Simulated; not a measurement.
Coulomb parameter of the 5f shell of the californium ion Cf3+ in the model configuration [Rn] 5f7 7p2, as a second difference U = [E(n + 0.5) + E(n - 0.5) - 2 E(n)] / (0.5)^2 with all orbitals relaxed. "Bare": the charge of the atom changes with n. "Screened": the 7p shell takes up the change at fixed total charge, which measures U(5f,5f) + U(7p,7p) - 2 U(5f,7p). Method: scalar-relativistic Kohn-Sham, PBE, spin-unpolarised, spherical densities, finite nucleus; Fermi nuclear charge, rms radius 5.84 fm (estimated from 0.836 A^(1/3) + 0.57 fm); computed with a radial shooting solver on a logarithmic mesh with Libxc functionals.

case              configuration  E - E(n) (eV)
start              [Rn] 5f7 7p2          0.000
bare +0.5        [Rn] 5f7.5 7p2        -22.631
bare -0.5        [Rn] 5f6.5 7p2         26.723
screened +0.5  [Rn] 5f7.5 7p1.5        -13.179
screened -0.5  [Rn] 5f6.5 7p2.5         14.825

U(bare) = 16.370 eV, U(screened by 7p) = 6.585 eV, against the Slater integral F0(5f,5f) = 23.493 eV with frozen orbitals.

Time and hardware: 5 timed runs behind this needed 0.17 s of wall time each, on one thread (processor not recorded).
